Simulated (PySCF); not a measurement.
Species: SnH2Me(vinyl), C₃H₈Sn.
Bonds: Sn1–C4, Sn1–C8, C8–C9. Hydrogens: H2, H3 on Sn1; H5, H6, H7 on C4; H10 on C8; H11, H12 on C9.

Method: PBE0-D3(BJ)/def2-SVP geometry optimisation, gas phase, def2 core potentials past Kr in PySCF 2.14.0; density fitting, grid level 1; the optimiser is geomeTRIC in internal coordinates, started from a GFN2-xTB structure with every atom displaced at random (about 0.03 Å).

Step 2: E = -9065.3078 eV
```
atom  x, y, z in Å  |  force x, y, z in eV/Å
Sn1     0.6234    0.4423    0.4549    0.163   0.246  -0.118
H2      0.6243    0.4635    2.1756    0.012  -0.027  -0.021
H3      2.2659    0.4400   -0.1041   -0.194  -0.038   0.084
C4     -0.3817    2.2104   -0.2730   -0.071  -0.041  -0.001
H5      0.0740    3.1276    0.1319    0.035  -0.097  -0.064
H6     -1.4354    2.1874    0.0382   -0.036  -0.021   0.058
H7     -0.3611    2.2420   -1.3729    0.097   0.020   0.043
C8     -0.4003   -1.2995   -0.2552    0.025  -0.072   0.117
C9      0.0293   -2.5478   -0.0456    0.005  -0.002  -0.037
H10    -1.3517   -1.1520   -0.7831    0.026  -0.015  -0.020
H11     0.9650   -2.7774    0.4824   -0.065   0.050  -0.035
H12    -0.5363   -3.4194   -0.3982    0.001  -0.003  -0.007
```

Step 3: E = -9065.3138 eV
```
atom  x, y, z in Å  |  force x, y, z in eV/Å
Sn1     0.6223    0.4560    0.4590   -0.028   0.008   0.006
H2      0.6338    0.4707    2.1745   -0.002   0.002   0.056
H3      2.2441    0.4329   -0.0904    0.084  -0.005  -0.028
C4     -0.3900    2.2031   -0.2758   -0.039   0.025  -0.002
H5      0.0838    3.1146    0.1174   -0.018  -0.031  -0.011
H6     -1.4433    2.1842    0.0428    0.038   0.015  -0.010
H7     -0.3522    2.2288   -1.3742    0.001   0.001   0.007
C8     -0.3961   -1.2951   -0.2358   -0.103  -0.009  -0.022
C9      0.0275   -2.5476   -0.0512    0.094   0.025   0.018
H10    -1.3432   -1.1437   -0.7695   -0.016   0.009  -0.018
H11     0.9634   -2.7721    0.4742   -0.011  -0.050  -0.006
H12    -0.5347   -3.4146   -0.4201    0.000   0.009   0.009
```

Question: Estimate the geometry and energy of step 4. (The exact step hangs on the optimiser's Hessian estimate; all steps are aligned on step 3, rigid shifts and turns removed.)

Answer: E = -9065.3148 eV, largest force 0.063 eV/Å
```
atom  x, y, z in Å  |  force x, y, z in eV/Å
Sn1     0.6201    0.4566    0.4612   -0.021  -0.013   0.020
H2      0.6323    0.4721    2.1807   -0.002   0.002   0.001
H3      2.2453    0.4287   -0.0900    0.034  -0.004  -0.010
C4     -0.3909    2.2034   -0.2766    0.000   0.016  -0.007
H5      0.0857    3.1133    0.1144   -0.008  -0.002  -0.001
H6     -1.4430    2.1887    0.0421    0.005   0.008  -0.002
H7     -0.3516    2.2273   -1.3748   -0.004  -0.002  -0.002
C8     -0.4033   -1.2946   -0.2349    0.025   0.018   0.030
C9      0.0332   -2.5433   -0.0510   -0.035  -0.032  -0.042
H10    -1.3508   -1.1463   -0.7696    0.005  -0.011   0.007
H11     0.9685   -2.7796    0.4698    0.004   0.037   0.008
H12    -0.5301   -3.4090   -0.4204   -0.003  -0.017  -0.003
```

The energy changes by -0.0009 eV. The first-order estimate −F·Δx gives -0.0026 eV and the mean of the old and new forces, exact on a quadratic surface, -0.0009 eV. The step makes an angle of 53° with the force vector and moves no atom by more than 0.010 Å.

What follows is the cost of the whole optimisation. Hardware: an Arm Neoverse N1 with one thread, shared host. Cost: 47 s of wall time, 0.42 GiB resident at most.
